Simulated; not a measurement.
Aza analogues, biphenyl 2N. All species are isolated molecules in the gas phase. One relaxed conformer stands for each flexible species; it need not be the lowest. Strings in code marks are SMILES.

Quantity: electronic energy of isomers of C10H8N2 relative to `c1ccc(-c2ncccn2)cc1` (C–C–C–N torsion 180°), in kcal/mol. The restricted reference of `c1ccc(-c2ccncc2)nc1`, `c1cc(-c2ccncc2)ccn1`, `c1ccc(-c2cncnc2)cc1` and `c1ccc(-c2ncccn2)cc1` is unstable towards unrestricted orbitals.

A: `c1ccc(-c2ccncc2)nc1` (N–C–C–C torsion 1°)
B: `c1cc(-c2ccncc2)ccn1` (C–C–C–C torsion 34°)
C: `c1ccc(-c2cncnc2)cc1` (C–C–C–C torsion 37°)

Question: Order them by electronic energy of isomers of C10H8N2 relative to `c1ccc(-c2ncccn2)cc1` (C–C–C–N torsion 180°) (lowest first) at the level frozen-core CCSD(T)/cc-pVDZ // B3LYP-D3(BJ)/def2-SVP.

Answer: C (3.89 kcal/mol), A (4.75 kcal/mol), B (6.24 kcal/mol)
